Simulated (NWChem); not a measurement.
```json
[
 {"": "A", "SMILES": "[OH][Pb][SH]", "formula": "PbH2SO, singlet", "geometry optimised at": "PBE0/def2-SVP"},
 {"": "B", "SMILES": "F[SiH]", "formula": "SiHF, singlet", "geometry optimised at": "PBE-D3(BJ)/def2-SVP"},
 {"": "C", "SMILES": "O1C([SiH2]C1=O)=C", "formula": "C3H4O2Si", "geometry optimised at": "PBE0/def2-SVP"},
 {"": "D", "SMILES": "FC(Cl)=C=CF", "formula": "C3HClF2", "geometry optimised at": "PBE-D3(BJ)/def2-SVP"}
]
```

Q: Rank by dipole moment, lowest first, as NWChem gives it at LDA (Slater exchange, VWN5)/def2-SVP; def2 core potentials past Kr. Flexible species stand in one conformer each, which need not be the lowest.

A: B (0.93 D), D (1.23 D), A (2.15 D), C (3.38 D)
